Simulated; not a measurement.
The numbers below are computed, except where a source is named.
Q: Mc, configuration [Rn] 5f14 6d10 7s1.75 7p3 7d0.25 (fractional occupations, a model configuration). Level of theory: scalar-relativistic Kohn-Sham, exchange-only LDA, spin-polarised, spherical densities, finite nucleus; open shells are filled with parallel spins first (spin-orbit coupling, left out, can overturn this in heavy ions); Fermi nuclear charge, rms radius 6.1 fm (estimated from 0.836 A^(1/3) + 0.57 fm) (a radial shooting solver on a logarithmic mesh with Libxc functionals). Some entries of the table are withheld. Estimate them.

orbital,occ.,eigenvalue (eV),<1/r> (bohr^-1)
1s up,1,-206701.3,201.0
1s down,1,-206701.2,201.0
2s up,1,-42661.90,47.43
2s down,1,-42661.88,47.43
2p up,3,-31412.77,32.56
2p down,3,-31412.75,32.56
3s up,1,-11514.62,16.75
3s down,1,-11514.60,16.75
3p up,3,-8525.918,12.76
3p down,3,-8525.902,12.76
3d up,5,-6811.530,11.41
3d down,5,-6811.518,11.41
4s up,1,-3338.060,7.302
4s down,1,-3338.041,7.302
4p up,3,-2372.266,5.818
4p down,3,-2372.245,5.818
4d up,5,-1721.345,5.186
4d down,5,-1721.323,5.186
4f up,7,-1130.454,4.817
4f down,7,-1130.433,4.817
5s up,1,-894.2999,3.476
5s down,1,-894.2658,3.476
5p up,3,-569.5073,2.799
5p down,3,-569.4694,2.799
5d up,5,-329.7098,2.394
5d down,5,-329.6612,2.394
6s up,1,-177.2366,1.606
6s down,1,-177.1467,1.606
5f up,7,-112.2523,1.972
5f down,7,-112.1895,1.973
6p up,3,(1),(2)
6p down,3,(3),(4)
6d up,5,(5),0.8765
6d down,5,(6),0.8889
7s up,1,-19.7686,0.6207
7s down,0.75,-18.1630,0.6384
7p up,3,-5.6783,0.3916
7p down,0,-3.0114,0.3962
7d up,0.25,-0.1807,0.05302

A: 
(1) 6p up eigenvalue (eV): -86.5533
(2) 6p up <1/r> (bohr^-1): 1.230
(3) 6p down eigenvalue (eV): -86.4216
(4) 6p down <1/r> (bohr^-1): 1.232
(5) 6d up eigenvalue (eV): -22.5543
(6) 6d down eigenvalue (eV): -21.9733

Run time: the run behind this took 0.44 s of wall time on one thread of Arm Neoverse V2. The host was shared, so the time is rough.
